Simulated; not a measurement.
**Nudged elastic band run: C₂H₆BNO**

Input:

```yaml
crystal:
  periodic: [false, false, false]
  atoms:
    - { symbol: "N", position_ang: [-1.366018, 1.472681, 0.057792] }
    - { symbol: B, position_ang: [-0.360636, 0.512195, -0.097219] }
    - { symbol: C, position_ang: [0.121916, -0.817819, 0.636416] }
    - { symbol: C, position_ang: [1.190727, -0.774673, -0.517589] }
    - { symbol: O, position_ang: [0.625808, 0.489436, -1.104433] }
    - { symbol: H, position_ang: [-2.069435, 1.444029, 0.818231] }
    - { symbol: H, position_ang: [-1.488134, 2.287756, -0.572781] }
    - { symbol: H, position_ang: [-0.532866, -1.700825, 0.599198] }
    - { symbol: H, position_ang: [0.555417, -0.730064, 1.643491] }
    - { symbol: H, position_ang: [2.243467, -0.629741, -0.194282] }
    - { symbol: H, position_ang: [1.145054, -1.609976, -1.248324] }
magnetization:
  spin_polarized: true
basis:
  gaussian: { orbitals: STO-3G }
hamiltonian:
  xc: b3lyp
neb:
  order_check: false
  images: 5
  f_tol: 0.05
  max_iterations: 60
  final_atoms:
    - { symbol: "N", position_ang: [-1.36582588, 1.47233945, 0.0579054] }
    - { symbol: B, position_ang: [-0.36025895, 0.51213632, -0.09726532] }
    - { symbol: C, position_ang: [0.12201616, -0.81783234, 0.63654358] }
    - { symbol: C, position_ang: [1.19062468, -0.77458729, -0.51765991] }
    - { symbol: O, position_ang: [0.62618427, 0.48965033, -1.10438879] }
    - { symbol: H, position_ang: [-2.06982154, 1.44387638, 0.81792906] }
    - { symbol: H, position_ang: [-1.48801476, 2.28744678, -0.57268417] }
    - { symbol: H, position_ang: [0.55547229, -0.72973078, 1.64362276] }
    - { symbol: H, position_ang: [-0.5330608, -1.70064573, 0.59957926] }
    - { symbol: H, position_ang: [2.24340764, -0.62998356, -0.19454314] }
    - { symbol: H, position_ang: [1.14457689, -1.60967056, -1.24853875] }
  initial_path:
    images:
      - { positions_ang: [[-1.366018, 1.472681, 0.057792], [-0.360636, 0.512195, -0.097219], [0.121916, -0.817819, 0.636416], [1.190727, -0.774673, -0.517589], [0.625808, 0.489436, -1.104433], [-2.069435, 1.444029, 0.818231], [-1.488134, 2.287756, -0.572781], [-0.532866, -1.700825, 0.599198], [0.555417, -0.730064, 1.643491], [2.243467, -0.629741, -0.194282], [1.145054, -1.609976, -1.248324]] }
      - { positions_ang: [[-1.45847732, 1.32014248, 0.07158864], [-0.33779688, 0.50084496, -0.0179436], [0.14806584, -0.88165501, 0.55220532], [1.24914448, -0.75742488, -0.54109637], [0.71507274, 0.5172731, -1.00146062], [-1.96607652, 1.55484493, 0.83248227], [-1.57402354, 2.05448687, -0.64968457], [-0.70905877, -1.3005675, 0.6943844], [0.57791083, -0.86596513, 1.5870462], [2.26770885, -0.68210806, -0.17322213], [1.15283029, -1.51687277, -1.33379954]] }
      - { positions_ang: [[-1.55093663, 1.16760397, 0.08538528], [-0.31495775, 0.48949492, 0.06133179], [0.17421569, -0.94549102, 0.46799465], [1.30756196, -0.74017677, -0.56460375], [0.80433747, 0.5451102, -0.89848823], [-1.86271804, 1.66566087, 0.84673354], [-1.65991309, 1.82121775, -0.72658814], [-0.88525154, -0.90031, 0.7895708], [0.60040465, -1.00186625, 1.53060139], [2.2919507, -0.73447512, -0.15216226], [1.16060658, -1.42376954, -1.41927508]] }
      - { positions_ang: [[-1.64339595, 1.01506545, 0.09918192], [-0.29211863, 0.47814488, 0.14060719], [0.20036553, -1.00932703, 0.38378397], [1.36597945, -0.72292865, -0.58811112], [0.89360221, 0.5729473, -0.79551585], [-1.75935956, 1.7764768, 0.86098481], [-1.74580263, 1.58794862, -0.80349171], [-1.06144431, -0.5000525, 0.88475721], [0.62289848, -1.13776738, 1.47415659], [2.31619255, -0.78684219, -0.13110239], [1.16838287, -1.33066631, -1.50475062]] }
      - { positions_ang: [[-1.5508726, 1.16749012, 0.08542308], [-0.31483207, 0.48947536, 0.06131635], [0.17424907, -0.94549547, 0.46803718], [1.30752786, -0.7401482, -0.56462738], [0.8044629, 0.54518164, -0.8984735], [-1.86284689, 1.66560999, 0.84663289], [-1.65987334, 1.82111467, -0.72655586], [-0.52247211, -0.57661193, 1.13771239], [0.23757872, -1.3253935, 1.18263081], [2.29193091, -0.73455598, -0.1522493], [1.16044754, -1.42366773, -1.41934666]] }
      - { positions_ang: [[-1.45834924, 1.31991478, 0.07166424], [-0.33754551, 0.50080584, -0.01797448], [0.14813262, -0.8816639, 0.55229038], [1.24907627, -0.75736774, -0.54114365], [0.71532358, 0.51741599, -1.00143114], [-1.96633422, 1.55474319, 0.83228098], [-1.57394405, 2.05428072, -0.64962001], [0.01650009, -0.65317136, 1.39066758], [-0.14774104, -1.51301961, 0.89110503], [2.26766927, -0.68226977, -0.17339622], [1.15251221, -1.51666914, -1.3339427]] }
      - { positions_ang: [[-1.36582588, 1.47233945, 0.0579054], [-0.36025895, 0.51213632, -0.09726532], [0.12201616, -0.81783234, 0.63654358], [1.19062468, -0.77458729, -0.51765991], [0.62618427, 0.48965033, -1.10438879], [-2.06982154, 1.44387638, 0.81792906], [-1.48801476, 2.28744678, -0.57268417], [0.55547229, -0.72973078, 1.64362276], [-0.5330608, -1.70064573, 0.59957926], [2.24340764, -0.62998356, -0.19454314], [1.14457689, -1.60967056, -1.24853875]] }
```

Run as:

```bash
$ dft run input.yaml --threads 1 --pin off --max-ram 2048MiB --backend cpu --events-out ev --progress --plain --runs-dir out
```

Output, in part (warnings, iteration lines):

```
NEB end point (image 0): max|allowed force component| = 9.369e-4 eV/Å (the criterion of neb.relax_end_points is 1.000e-2)
NEB end point (image 6): max|allowed force component| = 7.191e-3 eV/Å (the criterion of neb.relax_end_points is 1.000e-2)
NEB iter   1: max|band force component| = 2.834e1 eV/Å  barrier→ = 11.0528 eV  barrier← = 11.0527 eV  Δτ_max = 0.2000 Å  (187 SCF iters)
NEB iter   2: max|band force component| = 4.138e0 eV/Å  barrier→ = 6.8545 eV  barrier← = 6.8544 eV  Δτ_max = 0.1985 Å  (148 SCF iters)
NEB iter   3: max|band force component| = 5.938e0 eV/Å  barrier→ = 4.9015 eV  barrier← = 4.9015 eV  Δτ_max = 0.0988 Å  (145 SCF iters)
NEB iter   4: max|band force component| = 1.900e0 eV/Å  barrier→ = 5.0737 eV  barrier← = 5.0737 eV  Δτ_max = 0.1995 Å  (138 SCF iters)
NEB iter   5: max|band force component| = 2.203e0 eV/Å  barrier→ = 5.8144 eV  barrier← = 5.8144 eV  Δτ_max = 0.1010 Å  (134 SCF iters)
NEB iter   6: max|band force component| = 1.354e0 eV/Å  barrier→ = 5.9541 eV  barrier← = 5.9540 eV  Δτ_max = 0.1002 Å  (137 SCF iters)
NEB iter   7: max|band force component| = 8.308e-1 eV/Å  barrier→ = 5.8367 eV  barrier← = 5.8367 eV  Δτ_max = 0.0998 Å  (130 SCF iters)
NEB iter   8: max|band force component| = 6.255e-1 eV/Å  barrier→ = 5.7321 eV  barrier← = 5.7321 eV  Δτ_max = 0.0924 Å  (129 SCF iters)
NEB iter   9: max|band force component| = 9.216e-1 eV/Å  barrier→ = 5.6129 eV  barrier← = 5.6129 eV  Δτ_max = 0.0407 Å  (132 SCF iters)
NEB iter  10: max|band force component| = 1.121e0 eV/Å  barrier→ = 5.5800 eV  barrier← = 5.5800 eV  Δτ_max = 0.0486 Å  (127 SCF iters)
NEB iter  11: max|band force component| = 9.736e-1 eV/Å  barrier→ = 5.4719 eV  barrier← = 5.4718 eV  Δτ_max = 0.0735 Å  (135 SCF iters)
NEB iter  12: max|band force component| = 1.342e0 eV/Å  barrier→ = 5.3469 eV  barrier← = 5.3469 eV  Δτ_max = 0.0976 Å  (135 SCF iters)
NEB iter  13: max|band force component| = 1.015e0 eV/Å  barrier→ = 5.1692 eV  barrier← = 5.1692 eV  Δτ_max = 0.1880 Å  (135 SCF iters)
NEB iter  14: max|band force component| = 1.583e0 eV/Å  barrier→ = 5.0128 eV  barrier← = 5.0128 eV  Δτ_max = 0.0991 Å  (143 SCF iters)
NEB iter  15: max|band force component| = 8.132e-1 eV/Å  barrier→ = 4.9362 eV  barrier← = 4.9362 eV  Δτ_max = 0.0282 Å  (144 SCF iters)
NEB iter  16: max|band force component| = 3.531e-1 eV/Å  barrier→ = 4.9014 eV  barrier← = 4.9013 eV  CI = image 3  Δτ_max = 0.0993 Å  (138 SCF iters)
NEB iter  17: max|band force component| = 4.950e-1 eV/Å  barrier→ = 4.9265 eV  barrier← = 4.9265 eV  CI = image 3  Δτ_max = 0.0500 Å  (140 SCF iters)
NEB iter  18: max|band force component| = 4.564e-1 eV/Å  barrier→ = 4.9267 eV  barrier← = 4.9267 eV  CI = image 3  Δτ_max = 0.0778 Å  (144 SCF iters)
NEB iter  19: max|band force component| = 2.327e-1 eV/Å  barrier→ = 4.9068 eV  barrier← = 4.9068 eV  CI = image 3  Δτ_max = 0.0985 Å  (176 SCF iters)
NEB iter  20: max|band force component| = 3.699e-1 eV/Å  barrier→ = 4.9105 eV  barrier← = 4.9105 eV  CI = image 3  Δτ_max = 0.0496 Å  (151 SCF iters)
NEB iter  21: max|band force component| = 2.535e-1 eV/Å  barrier→ = 4.9014 eV  barrier← = 4.9014 eV  CI = image 3  Δτ_max = 0.0447 Å  (136 SCF iters)
NEB iter  22: max|band force component| = 2.201e-1 eV/Å  barrier→ = 4.8917 eV  barrier← = 4.8917 eV  CI = image 3  Δτ_max = 0.1002 Å  (136 SCF iters)
NEB iter  23: max|band force component| = 2.607e-1 eV/Å  barrier→ = 4.8957 eV  barrier← = 4.8957 eV  CI = image 3  Δτ_max = 0.0778 Å  (171 SCF iters)
NEB iter  24: max|band force component| = 3.029e-1 eV/Å  barrier→ = 4.8913 eV  barrier← = 4.8913 eV  CI = image 3  Δτ_max = 0.0388 Å  (147 SCF iters)
NEB iter  25: max|band force component| = 3.252e-1 eV/Å  barrier→ = 4.8807 eV  barrier← = 4.8807 eV  CI = image 3  Δτ_max = 0.0389 Å  (148 SCF iters)
NEB iter  26: max|band force component| = 3.972e-1 eV/Å  barrier→ = 4.8682 eV  barrier← = 4.8682 eV  CI = image 3  Δτ_max = 0.0390 Å  (147 SCF iters)
NEB iter  27: max|band force component| = 3.573e-1 eV/Å  barrier→ = 4.8605 eV  barrier← = 4.8605 eV  CI = image 3  Δτ_max = 0.0780 Å  (145 SCF iters)
NEB iter  28: max|band force component| = 2.608e-1 eV/Å  barrier→ = 4.8608 eV  barrier← = 4.8608 eV  CI = image 3  Δτ_max = 0.1534 Å  (142 SCF iters)
NEB iter  29: max|band force component| = 3.621e-1 eV/Å  barrier→ = 4.8207 eV  barrier← = 4.8207 eV  CI = image 3  Δτ_max = 0.0786 Å  (144 SCF iters)
NEB iter  30: max|band force component| = 3.215e-1 eV/Å  barrier→ = 4.8410 eV  barrier← = 4.8410 eV  CI = image 3  Δτ_max = 0.1536 Å  (144 SCF iters)
NEB iter  31: max|band force component| = 4.225e-1 eV/Å  barrier→ = 4.8120 eV  barrier← = 4.8120 eV  CI = image 3  Δτ_max = 0.1568 Å  (144 SCF iters)
NEB iter  32: max|band force component| = 2.880e-1 eV/Å  barrier→ = 4.8323 eV  barrier← = 4.8323 eV  CI = image 3  Δτ_max = 0.1958 Å  (143 SCF iters)
NEB iter  33: max|band force component| = 3.753e-1 eV/Å  barrier→ = 4.8114 eV  barrier← = 4.8113 eV  CI = image 3  Δτ_max = 0.1003 Å  (141 SCF iters)
NEB iter  34: max|band force component| = 5.254e-1 eV/Å  barrier→ = 4.8394 eV  barrier← = 4.8394 eV  CI = image 3  Δτ_max = 0.2000 Å  (144 SCF iters)
NEB iter  35: max|band force component| = 4.780e-1 eV/Å  barrier→ = 4.8371 eV  barrier← = 4.8371 eV  CI = image 3  Δτ_max = 0.1008 Å  (140 SCF iters)
NEB iter  36: max|band force component| = 5.217e-1 eV/Å  barrier→ = 4.8655 eV  barrier← = 4.8655 eV  CI = image 3  Δτ_max = 0.1787 Å  (147 SCF iters)
NEB iter  37: max|band force component| = 3.577e-1 eV/Å  barrier→ = 4.8301 eV  barrier← = 4.8301 eV  CI = image 3  Δτ_max = 0.1972 Å  (142 SCF iters)
NEB iter  38: max|band force component| = 4.278e-1 eV/Å  barrier→ = 4.8174 eV  barrier← = 4.8174 eV  CI = image 3  Δτ_max = 0.2000 Å  (139 SCF iters)
NEB iter  39: max|band force component| = 3.196e-1 eV/Å  barrier→ = 4.8676 eV  barrier← = 4.8676 eV  CI = image 3  Δτ_max = 0.1952 Å  (149 SCF iters)
NEB iter  40: max|band force component| = 3.504e-1 eV/Å  barrier→ = 4.8226 eV  barrier← = 4.8226 eV  CI = image 3  Δτ_max = 0.2000 Å  (151 SCF iters)
NEB iter  41: max|band force component| = 3.377e-1 eV/Å  barrier→ = 4.8660 eV  barrier← = 4.8660 eV  CI = image 3  Δτ_max = 0.1952 Å  (151 SCF iters)
NEB iter  42: max|band force component| = 3.446e-1 eV/Å  barrier→ = 4.8317 eV  barrier← = 4.8316 eV  CI = image 3  Δτ_max = 0.1961 Å  (148 SCF iters)
NEB iter  43: max|band force component| = 3.416e-1 eV/Å  barrier→ = 4.8458 eV  barrier← = 4.8458 eV  CI = image 3  Δτ_max = 0.0334 Å  (144 SCF iters)
NEB iter  44: max|band force component| = 3.521e-1 eV/Å  barrier→ = 4.8296 eV  barrier← = 4.8296 eV  CI = image 3  Δτ_max = 0.0168 Å  (139 SCF iters)
NEB iter  45: max|band force component| = 3.229e-1 eV/Å  barrier→ = 4.8287 eV  barrier← = 4.8287 eV  CI = image 3  Δτ_max = 0.0334 Å  (133 SCF iters)
NEB iter  46: max|band force component| = 2.856e-1 eV/Å  barrier→ = 4.8259 eV  barrier← = 4.8259 eV  CI = image 3  Δτ_max = 0.0665 Å  (145 SCF iters)
NEB iter  47: max|band force component| = 3.540e-1 eV/Å  barrier→ = 4.8035 eV  barrier← = 4.8035 eV  CI = image 3  Δτ_max = 0.0335 Å  (141 SCF iters)
NEB iter  48: max|band force component| = 3.653e-1 eV/Å  barrier→ = 4.7960 eV  barrier← = 4.7960 eV  CI = image 3  Δτ_max = 0.0668 Å  (139 SCF iters)
NEB iter  49: max|band force component| = 2.723e-1 eV/Å  barrier→ = 4.7767 eV  barrier← = 4.7767 eV  CI = image 3  Δτ_max = 0.1333 Å  (147 SCF iters)
NEB iter  50: max|band force component| = 1.375e0 eV/Å  barrier→ = 4.8093 eV  barrier← = 4.8093 eV  CI = image 4  Δτ_max = 0.0671 Å  (149 SCF iters)
NEB iter  51: max|band force component| = 1.196e0 eV/Å  barrier→ = 4.7887 eV  barrier← = 4.7887 eV  CI = image 4  Δτ_max = 0.1325 Å  (143 SCF iters)
NEB iter  52: max|band force component| = 1.476e0 eV/Å  barrier→ = 4.8575 eV  barrier← = 4.8575 eV  CI = image 2  Δτ_max = 0.1334 Å  (208 SCF iters)
NEB iter  53: max|band force component| = 7.124e-1 eV/Å  barrier→ = 4.8441 eV  barrier← = 4.8441 eV  CI = image 4  Δτ_max = 0.1921 Å  (163 SCF iters)
NEB iter  54: max|band force component| = 7.421e-1 eV/Å  barrier→ = 4.9342 eV  barrier← = 4.9342 eV  CI = image 2  Δτ_max = 0.1823 Å  (223 SCF iters)
NEB iter  55: max|band force component| = 3.644e-1 eV/Å  barrier→ = 4.8402 eV  barrier← = 4.8402 eV  CI = image 2  Δτ_max = 0.1993 Å  (253 SCF iters)
NEB iter  56: max|band force component| = 8.757e-1 eV/Å  barrier→ = 4.8177 eV  barrier← = 4.8177 eV  CI = image 4  Δτ_max = 0.2000 Å  (207 SCF iters)
NEB iter  57: max|band force component| = 4.255e-1 eV/Å  barrier→ = 4.8605 eV  barrier← = 4.8605 eV  CI = image 2  Δτ_max = 0.2000 Å  (193 SCF iters)
NEB iter  58: max|band force component| = 1.323e0 eV/Å  barrier→ = 4.8562 eV  barrier← = 4.8562 eV  CI = image 2  Δτ_max = 0.0996 Å  (162 SCF iters)
NEB iter  59: max|band force component| = 5.883e-1 eV/Å  barrier→ = 4.8393 eV  barrier← = 4.8393 eV  CI = image 2  Δτ_max = 0.1284 Å  (157 SCF iters)
NEB iter  60: max|band force component| = 5.749e-1 eV/Å  barrier→ = 4.7819 eV  barrier← = 4.7819 eV  CI = image 2  Δτ_max = 0.0650 Å  (152 SCF iters)
Error: NEB band did not converge after 60 iterations: max|band force component| = 5.75e-1 eV/Å (threshold 5.0e-2); raise `neb.max_iterations` in a new run, which can start from the last band evaluated (`neb.initial_path`, with `crystal.atoms` and `neb.final_atoms` set to its first and last images), …
```

It did not converge within its limit. The band didn't meet its force threshold, so its energies are provisional: the largest band force was still 0.57 eV/Å, and over the last iterations the top moved between 4.78 and 4.86 eV. Limits of this set-up: minimal basis.

Final band:

| image | path coordinate (Å) | energy (kcal/mol) |
| --- | --- | --- |
| 0 | 0.00 | 0.0 |
| 1 | 0.96 | 51.1 |
| 2 | 1.91 | 110.3 |
| 3 | 3.14 | 108.1 |
| 4 | 4.38 | 108.6 |
| 5 | 5.61 | 52.7 |
| 6 | 6.84 | 0.0 |

The run took 5.7 min on 1 thread of AMD EPYC 9R45 96-Core Processor (Zen 5), on a shared host, peak memory 0.15 GiB.
